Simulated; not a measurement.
Cost and result up the ladder for IrH(CO)4 (C4HIrO4) (10 atoms). The state is a singlet with charge 0. Geometry: PBE-D4/def2-SVP.

```xyz
10

Ir   -0.0401    0.0490    0.1228
H    -0.5158    0.6309    1.5830
C     0.5326   -0.6510   -1.6394
O     0.8656   -1.0574   -2.6656
C     1.7371    0.2671    0.8880
O     2.7640    0.4191    1.3994
C    -0.9684    1.6285   -0.5356
O    -1.5348    2.5832   -0.8633
C    -1.0987   -1.4926    0.6653
O    -1.7415   -2.3768    1.0454
```

The program on 4 threads of Intel Xeon Platinum 8259CL on a shared host. Times are rough, and most runs start from the orbitals of an earlier one. CAM-B3LYP-D4/def2-TZVP serves as the yardstick here, not as an exact answer. Differences are given only for rows in sets of like size (and for xTB, whose basis is part of the method), since another set adds its own error. Binding counts from free atoms at the same level (Ir quartet, H doublet, C triplet, O triplet; other spins of the atoms weren't run), without zero-point energy or a counterpoise term.

In the def2 sets Ir takes a core potential; there is no spin–orbit coupling. B3LYP takes the VWN-RPA correlation. Correlated methods freeze 8 core orbitals; core or outer-core shells of Ir are correlated, in sets that lack core-valence functions. The rows differ in basis, and correlated rows in double-zeta sets carry the largest basis error.

Correlated methods converge slowly with the basis, most of all in double-zeta sets.

| level | functions | wall time | binding energy per atom (eV) | difference from CAM-B3LYP-D4/def2-TZVP (eV) | remarks |
| --- | --- | --- | --- | --- | --- |
| PBE-D4/def2-SVP | 149 | 2 s | 5.99 | – | – |
| PBE0-D4/def2-SVP | 149 | 2.7 s | 5.62 | – | – |
| PBE-D4/def2-TZVP | 294 | 3.3 s | 5.94 | 0.42 | – |
| B3LYP-D4/def2-TZVP | 294 | 5.5 s | 5.52 | -0.01 | – |
| PBE-D4/def2-TZVPD | 360 | 6 s | 5.94 | 0.41 | – |
| PBE0-D4/def2-TZVP | 294 | 6.5 s | 5.59 | 0.06 | – |
| r2SCAN-D4/def2-TZVP (with forces) | 294 | 7 s | 5.66 | 0.13 | – |
| CAM-B3LYP-D4/def2-TZVP | 294 | 7 s | 5.53 | 0.00 | – |
| r2SCANh-D4/def2-TZVP | 294 | 8 s | 5.54 | 0.01 | – |
| r2SCAN-D4/def2-TZVPD | 360 | 8 s | 5.65 | 0.13 | – |
| MP2/def2-TZVP | 294 | 8 s | 5.90 | 0.37 | test for broken spin undecided |
| PBE0-D4/def2-TZVPD | 360 | 9.5 s | 5.59 | 0.06 | – |
| B97M-V/def2-TZVP (with forces) | 294 | 13 s | 5.52 | -0.01 | – |
| CCSD(T)/def2-SVP | 149 | 53 s | 5.31 | – | – |
